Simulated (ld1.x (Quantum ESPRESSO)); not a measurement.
# polonium (Po): TM pseudisation with Wu–Cohen, scalar-relativistic reference atom.

ld1.x (Quantum ESPRESSO) 7.5 was run on this input:

```
&input
   title='Po', zed=84., rel=1, dft='WC', iswitch=3,
   config='[Xe] 4f14 5d10 6s2 6p4',
   nld=3, rlderiv=1.90, eminld=-10.0, emaxld=5.0, deld=0.04
 /
 &inputp
   pseudotype=2, tm=.true., lloc=-2, rcloc=1.40,
   nlcc=.true., new_core_ps=.true., rcore=0.95,
   file_pseudopw='Po.UPF', file_wfcaegen='ae.wfc', file_wfcncgen='nc.wfc', file_beta='beta', file_chi='chi'
 /
3
6S  1  0   2.00   0.00  1.70  1.70  0.0
5P  2  1   6.00   0.00  1.00  1.00  0.0
5D  3  2  10.00   0.00  1.75  1.75  0.0
 &test
   configts(1)='5p6 5d10 6s2 6p4'
 /
```

Command:

```bash
ld1.x < Po.in > Po.out
```

The program printed (shortened: banner, matrices, multipoles, cross overlaps and the repeated all-electron block are left out):

```
Program LD1 v.7.5
     --------------------------- All-electron run ----------------------------

     Po
     scalar relativistic calculation

     atomic number is 84.00
     dft =WC   lsd =0 sic =0 latt =0  beta=0.20 tr2=1.0E-14
     Exchange-correlation= WC
                           (   1   4  11   4   0   0   0)
     mesh =1283 r(mesh) =  98.90732 a.u. xmin = -7.00 dx = 0.01250
     1 Ry =  13.60569312 eV, c = 137.03599908

     n l     nl                  e(Ry)          e(Ha)          e(eV)
     1 0     1S 1( 2.00)     -6856.1761     -3428.0881    -93283.0284
     2 0     2S 1( 2.00)     -1237.3819      -618.6910    -16835.4389
     2 1     2P 1( 6.00)     -1055.2775      -527.6387    -14357.7815
     3 0     3S 1( 2.00)      -300.3010      -150.1505     -4085.8027
     3 1     3P 1( 6.00)      -248.4761      -124.2380     -3380.6895
     4 0     4S 1( 2.00)       -69.8259       -34.9129      -950.0295
     4 1     4P 1( 6.00)       -52.8538       -26.4269      -719.1125
     3 2     3D 1(10.00)      -197.2864       -98.6432     -2684.2189
     5 0     5S 1( 2.00)       -12.6348        -6.3174      -171.9050
     5 1     5P 1( 6.00)        -7.8007        -3.9004      -106.1340
     4 2     4D 1(10.00)       -33.7248       -16.8624      -458.8488
     4 3     4F 1(14.00)       -12.7258        -6.3629      -173.1431
     5 2     5D 1(10.00)        -2.4379        -1.2190       -33.1699
     6 0     6S 1( 2.00)        -1.2472        -0.6236       -16.9692
     6 1     6P 1( 4.00)        -0.4152        -0.2076        -5.6493

     final scf error:  2.9E-15 reached in  26 iterations

     Etot =  -44382.654119 Ry,  -22191.327060 Ha, -603856.771931 eV

     Ekin =   50547.611168 Ry,   25273.805584 Ha,  687735.285648 eV
     Encl = -111105.251309 Ry,  -55552.625655 Ha,-1511663.953665 eV
     Eh   =   16977.798402 Ry,    8488.899201 Ha,  230994.714964 eV
     Exc  =    -802.812380 Ry,    -401.406190 Ha,  -10922.818879 eV

     normalization and overlap integrals

     s(1S/1S) =  1.000000  <r> =   0.0155  <r2> =    0.0003  r(max) =   0.0095
     s(2S/2S) =  1.000000  <r> =   0.0654  <r2> =    0.0051  r(max) =   0.0554
     s(2P/2P) =  1.000000  <r> =   0.0597  <r2> =    0.0044  r(max) =   0.0465
     s(3S/3S) =  1.000000  <r> =   0.1687  <r2> =    0.0326  r(max) =   0.1563
     s(3P/3P) =  1.000000  <r> =   0.1711  <r2> =    0.0340  r(max) =   0.1563
     s(4S/4S) =  1.000000  <r> =   0.3700  <r2> =    0.1545  r(max) =   0.3479
     s(4P/4P) =  1.000000  <r> =   0.3954  <r2> =    0.1776  r(max) =   0.3703
     s(3D/3D) =  1.000000  <r> =   0.1551  <r2> =    0.0281  r(max) =   0.1280
     s(5S/5S) =  1.000000  <r> =   0.8089  <r2> =    0.7324  r(max) =   0.7552
     s(5P/5P) =  1.000000  <r> =   0.9206  <r2> =    0.9543  r(max) =   0.8346
     s(4D/4D) =  1.000000  <r> =   0.4144  <r2> =    0.1980  r(max) =   0.3750
     s(4F/4F) =  1.000000  <r> =   0.4290  <r2> =    0.2191  r(max) =   0.3351
     s(5D/5D) =  1.000000  <r> =   1.1755  <r2> =    1.5933  r(max) =   0.9942
     s(6S/6S) =  1.000000  <r> =   2.0540  <r2> =    4.7659  r(max) =   1.7890
     s(6P/6P) =  1.000000  <r> =   2.8085  <r2> =    9.0966  r(max) =   2.2972

     ------------------------ End of All-electron run ------------------------

     --------------------- Generating NC pseudopotential ---------------------

      Generating local potential from pseudized AE potential:
      Matching radius rcloc =   1.4000
      Enforcing V''(0)=0 (lloc=-2)

      Local pseudo, rcloc= 1.411 Estimated cut-off energy=    16.11 Ry

      Computing core charge for nlcc:

       r > 0.96 : true rho core
      Core charge pseudized with two Bessel functions
      Integrated core pseudo-charge :  15.78

      Wfc   6S  rcut= 1.681  Using Troullier-Martins method

      Wfc   5P  rcut= 0.994  Using Troullier-Martins method

      Wfc   5D  rcut= 1.767  Using Troullier-Martins method

     ------------------- End of pseudopotential generation -------------------

     Computing logarithmic derivative in   1.89260
     Computing logarithmic derivative in   1.89260
     Computing the partial wave expansion
     R is outside the sphere for l=    0 j= 0.00
     R is outside the sphere for l=    1 j= 0.00
     R is outside the sphere for l=    2 j= 0.00

     ---------------------- Testing the pseudopotential ----------------------

     Po
     scalar relativistic calculation

     atomic number is 84.00   valence charge is 22.00
     dft =WC   lsd =0 sic =0 latt =0  beta=0.20 tr2=1.0E-14
     mesh =1283 r(mesh) =  98.90732 xmin = -7.00 dx = 0.01250

     n l     nl             e AE (Ry)        e PS (Ry)    De AE-PS (Ry)
     2 1     5P   1( 6.00)       -7.80070       -7.80089        0.00018
     3 2     5D   1(10.00)       -2.43794       -2.43795        0.00001
     1 0     6S   1( 2.00)       -1.24722       -1.24722        0.00001
     3 1     6P   1( 4.00)       -0.41521       -0.41511       -0.00010

     eps = 5.6E-15  iter = 26

     Etot =  -44382.654119 Ry,  -22191.327060 Ha, -603856.771931 eV
     Etotps =  -413.269780 Ry,    -206.634890 Ha,   -5622.821809 eV

     Ekin =     132.419466 Ry,      66.209733 Ha,    1801.658621 eV
     Encl =    -745.882511 Ry,    -372.941255 Ha,  -10148.248545 eV
     Ehrt =     310.723890 Ry,     155.361945 Ha,    4227.613892 eV
     Ecxc =     -73.126440 Ry,     -36.563220 Ha,    -994.935906 eV
     (Ecc =     -33.905609 Ry,     -16.952804 Ha,    -461.309311 eV)
     Epseu=     -37.404186 Ry,     -18.702093 Ha,    -508.909872 eV

     ---------------------- End of pseudopotential test ----------------------
```

Note: ghost state, extra bound levels that the all-electron valence spectrum of the same l lacks: s at -41.4 eV. A true bound ghost makes a file unfit for plane-wave use. ld1.x takes every shell without a wave as core, so the model core holds the 6p electrons as well and exchange and correlation see them twice. This cancels in the reference configuration, but the file is broken for other ones, and its errors say nothing about a proper core correction.

Generation and configuration tests took about 3 s on one core of a shared server CPU.

Transferability test of the new file with ld1.x, input:

```
&input
   title='Po', zed=84., rel=1, dft='WC', iswitch=2,
   config='[Xe] 4f14 5d10 6s2 6p4'
 /
 &test
   file_pseudo='Po.UPF', nconf=8,
   configts(1)='5p6 5d10 6s2 6p4',
   configts(2)='5p6 5d10 6s2 6p3',
   configts(3)='5p6 5d10 6s2 6p2',
   configts(4)='5p6 5d10 6s2 6p1',
   configts(5)='5p6 5d10 6s0 6p6',
   configts(6)='5p6 5d10 6s2 6p4.3',
   configts(7)='5p6 5d9 6s2 6p5',
   configts(8)='5p5 5d10 6s2 6p4'
 /
```

```bash
ld1.x < Po.test.in > Po.test.out
```

Pseudopotential blocks of its output, shortened (energy terms left out; the distinct warnings before each block abridged to one line each):

```
     ---------------------- Testing the pseudopotential ----------------------

     n l     nl             e AE (Ry)        e PS (Ry)    De AE-PS (Ry)
     2 1     5P   1( 6.00)       -7.80070       -7.80089        0.00018
     3 2     5D   1(10.00)       -2.43794       -2.43795        0.00001
     1 0     6S   1( 2.00)       -1.24722       -1.24722        0.00001
     3 1     6P   1( 4.00)       -0.41521       -0.41511       -0.00010

     eps = 4.6E-15  iter = 29

     Etot =  -44382.654119 Ry,  -22191.327060 Ha, -603856.771931 eV
     Etotps =  -413.269784 Ry,    -206.634892 Ha,   -5622.821862 eV

     ---------------------- End of pseudopotential test ----------------------

          ---------------------- Testing the pseudopotential ----------------------

     n l     nl             e AE (Ry)        e PS (Ry)    De AE-PS (Ry)
     2 1     5P   1( 6.00)       -8.43312       -8.44571        0.01259  !
     3 2     5D   1(10.00)       -3.06757       -3.07854        0.01098  !
     1 0     6S   1( 2.00)       -1.84315       -1.85410        0.01095  !
     3 1     6P   1( 3.00)       -0.95772       -0.97345        0.01573  !

     eps = 1.0E-14  iter = 15

     Etot =  -44381.973963 Ry,  -22190.986982 Ha, -603847.517937 eV
     Etotps =  -412.581749 Ry,    -206.290875 Ha,   -5613.460668 eV
     dEtot_ae =       0.680156 Ry
     dEtot_ps =       0.688035 Ry,   Delta E=      -0.007879 Ry

     ---------------------- End of pseudopotential test ----------------------

          ---------------------- Testing the pseudopotential ----------------------

     n l     nl             e AE (Ry)        e PS (Ry)    De AE-PS (Ry)
     2 1     5P   1( 6.00)       -9.15352       -9.17791        0.02439  !
     3 2     5D   1(10.00)       -3.78241       -3.80335        0.02095  !
     1 0     6S   1( 2.00)       -2.50629       -2.52924        0.02295  !
     3 1     6P   1( 2.00)       -1.56113       -1.59599        0.03486  !

     eps = 1.0E-14  iter = 13

     Etot =  -44380.719430 Ry,  -22190.359715 Ha, -603830.449145 eV
     Etotps =  -411.301620 Ry,    -205.650810 Ha,   -5596.043620 eV
     dEtot_ae =       1.934689 Ry
     dEtot_ps =       1.968164 Ry,   Delta E=      -0.033475 Ry

     ---------------------- End of pseudopotential test ----------------------

          ---------------------- Testing the pseudopotential ----------------------

     n l     nl             e AE (Ry)        e PS (Ry)    De AE-PS (Ry)
     2 1     5P   1( 6.00)       -9.94431       -9.97943        0.03512  !
     3 2     5D   1(10.00)       -4.56448       -4.59414        0.02967  !
     1 0     6S   1( 2.00)       -3.21860       -3.25577        0.03717  !
     3 1     6P   1( 1.00)       -2.20907       -2.26792        0.05885  !

     eps = 2.7E-15  iter = 10

     Etot =  -44378.838455 Ry,  -22189.419228 Ha, -603804.857179 eV
     Etotps =  -409.373338 Ry,    -204.686669 Ha,   -5569.808015 eV
     dEtot_ae =       3.815664 Ry
     dEtot_ps =       3.896446 Ry,   Delta E=      -0.080782 Ry

     ---------------------- End of pseudopotential test ----------------------

          ---------------------- Testing the pseudopotential ----------------------

     n l     nl             e AE (Ry)        e PS (Ry)    De AE-PS (Ry)
     2 1     5P   1( 6.00)       -8.04466       -8.01827       -0.02639  !
     3 2     5D   1(10.00)       -2.66438       -2.65038       -0.01399  !
     1 0     6S   1( 0.00)       -1.38726       -1.38605       -0.00121
     3 1     6P   1( 6.00)       -0.50669       -0.50024       -0.00645  !

     eps = 9.7E-15  iter = 16

     Etot =  -44380.940878 Ry,  -22190.470439 Ha, -603833.462094 eV
     Etotps =  -411.550834 Ry,    -205.775417 Ha,   -5599.434356 eV
     dEtot_ae =       1.713241 Ry
     dEtot_ps =       1.718950 Ry,   Delta E=      -0.005708 Ry

     ---------------------- End of pseudopotential test ----------------------

          ---------------------- Testing the pseudopotential ----------------------

     n l     nl             e AE (Ry)        e PS (Ry)    De AE-PS (Ry)
     2 1     5P   1( 6.00)       -7.63267       -7.62930       -0.00336
     3 2     5D   1(10.00)       -2.27027       -2.26706       -0.00321
     1 0     6S   1( 2.00)       -1.08598       -1.08303       -0.00295
     3 1     6P   1( 4.30)       -0.26818       -0.26404       -0.00414

     eps = 6.5E-15  iter = 31

     Etot =  -44382.756364 Ry,  -22191.378182 Ha, -603858.163039 eV
     Etotps =  -413.371431 Ry,    -206.685715 Ha,   -5624.204831 eV
     dEtot_ae =      -0.102245 Ry
     dEtot_ps =      -0.101646 Ry,   Delta E=      -0.000598 Ry

     ---------------------- End of pseudopotential test ----------------------

          ---------------------- Testing the pseudopotential ----------------------

     n l     nl             e AE (Ry)        e PS (Ry)    De AE-PS (Ry)
     2 1     5P   1( 6.00)       -8.20026       -8.20855        0.00828  !
     3 2     5D   1( 9.00)       -2.76946       -2.77495        0.00548  !
     1 0     6S   1( 2.00)       -1.38721       -1.37965       -0.00756  !
     3 1     6P   1( 5.00)       -0.48722       -0.48443       -0.00279

     eps = 6.7E-15  iter = 17

     Etot =  -44380.502378 Ry,  -22190.251189 Ha, -603827.496005 eV
     Etotps =  -411.112772 Ry,    -205.556386 Ha,   -5593.474220 eV
     dEtot_ae =       2.151741 Ry
     dEtot_ps =       2.157012 Ry,   Delta E=      -0.005271 Ry

     ---------------------- End of pseudopotential test ----------------------

          Warning: n=1, l=0 expected 0 nodes, found 1
     ---------------------- Testing the pseudopotential ----------------------

     n l     nl             e AE (Ry)        e PS (Ry)    De AE-PS (Ry)
     2 1     5P   1( 5.00)       -8.96135       -8.98677        0.02542  !
     3 2     5D   1(10.00)       -3.49173       -3.51013        0.01840  !
     1 0     6S   1( 2.00)       -2.01709       -2.01170       -0.00538  !
     3 1     6P   1( 4.00)       -1.05886       -1.07054        0.01167  !

     eps = 1.9E-15  iter = 18

     Etot =  -44374.294051 Ry,  -22187.147025 Ha, -603743.027403 eV
     Etotps =  -404.886470 Ry,    -202.443235 Ha,   -5508.761063 eV
     dEtot_ae =       8.360069 Ry
     dEtot_ps =       8.383314 Ry,   Delta E=      -0.023245 Ry

     ---------------------- End of pseudopotential test ----------------------
```
